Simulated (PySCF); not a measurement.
Al2(mu-OH)2(H)4 (Al2H6O2), SMILES [OH][AlH2].[OH][AlH2] (of the two monomers; the molecule is their bridged dimer), neutral, multiplicity 1.

Coordinates come from a TPSSh-D3(BJ)/def2-SVP optimisation. The geometry has at least one imaginary mode, so it is a saddle point at that level. The isomer is the one that the SMILES or the coordinates give; other isomers of the formula were not compared.

These are CAM-B3LYP/def2-TZVP in PySCF values and carry that method's errors.

The molecule is in vacuum.

```json
{
  "total_energy": "-639.12507 hartree",
  "point_group": "D2h",
  "highest_occupied_level": "-9.11 eV",
  "lowest_empty_level": "0.24 eV",
  "orbital_gap": "9.35 eV",
  "dipole_moment": "0.00 D",
  "quadrupole, principal values (traceless, Buckingham form, about the centre of nuclear charge)": "-12.40, -10.76, 23.16 D·Å",
  "mean_static_polarisability": "57.9 bohr³ (8.58 Å³)",
  "polarisability_principal_values": "53.4, 57.3, 63.1 bohr³"
}
```
